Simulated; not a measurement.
Values are calculated unless marked as measured or tabulated.
All-electron atom: Pm2+ in [Xe] 4f4.5 5d0.5 (fractional occupations, a model configuration). Level of theory: scalar-relativistic Kohn-Sham, r2SCAN, spin-polarised, spherical densities, finite nucleus; open shells are filled with parallel spins first (spin-orbit coupling, left out, can overturn this in heavy ions); meta-GGA in the generalised Kohn-Sham scheme; Fermi nuclear charge, rms radius 4.962 fm (a radial shooting solver on a logarithmic mesh with Libxc functionals).

X-ray form factor f0, the Fourier transform of the density (f0(0) = 59):

sin(theta)/lambda (1/angstrom),f0 (electrons)
0.05,58.229
0.1,56.104
0.15,53.080
0.2,49.657
0.25,46.228
0.3,43.025
0.4,37.576
0.5,33.218
0.6,29.580
0.8,23.820
1,19.852
1.25,16.720
1.5,14.519
2,10.745

The calculation behind this took 0.18 s of wall time on one thread (processor not recorded).
